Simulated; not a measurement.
Results of a calculation; reference values are marked as such.
N V, configuration [He] 2s1.

Code: a radial shooting solver on a logarithmic mesh with Libxc functionals. Model: Dirac Kohn-Sham, LDA (Slater exchange, Perdew-Wang correlation), spin-unpolarised, spherical densities, finite nucleus; Fermi nuclear charge, rms radius 2.5582 fm.

Energy parts (hartree):
total: -47.90462
kinetic: 47.80613
electron-nucleus: -102.54938
Hartree: 11.03094
exchange-correlation: -4.19231

Orbitals (lengths in bohr, moments of r in powers of bohr; <r^-3> diverges for s and p1/2; r(max) is where P^2 peaks; r(90%) holds 90 % of the orbital's charge):
orbital	occ.	eigenvalue (hartree)	<r^-3>	r(90%)	<1/r>	r(max)
1s1/2	2	-17.50644	-	0.411	6.631	0.1488
2s1/2	1	-3.20532	-	1.62	1.387	0.8957
2p1/2	0	-2.84828	-	1.55	1.321	0.7586
2p3/2	0	-2.84668	6.642	1.55	1.319	0.7592
3s1/2	0	-1.20394	-	3.72	0.5724	2.422
3d3/2	0	-1.05678	0.2818	3.34	0.5344	1.859
3d5/2	0	-1.05668	0.2815	3.34	0.5343	1.859

The highest occupied level is 2s1/2 at -87.221 eV. The electron density at the nucleus is 207.8 e/bohr^3. For comparison, the ionisation energy in NIST's Atomic Spectra Database is 97.890 eV (measured). In exact Kohn-Sham theory the highest level is minus the ionisation energy, but local and semilocal functionals leave it too shallow, through self-interaction and a potential that decays too fast; potentials with the right tail come closer.

Beside tabulated values, note that spin-unpolarised runs miss the spin-polarisation part of the exchange energy of open shells.

Time and hardware: the calculation behind this needed 0.05 s of wall time on one thread (processor not recorded).
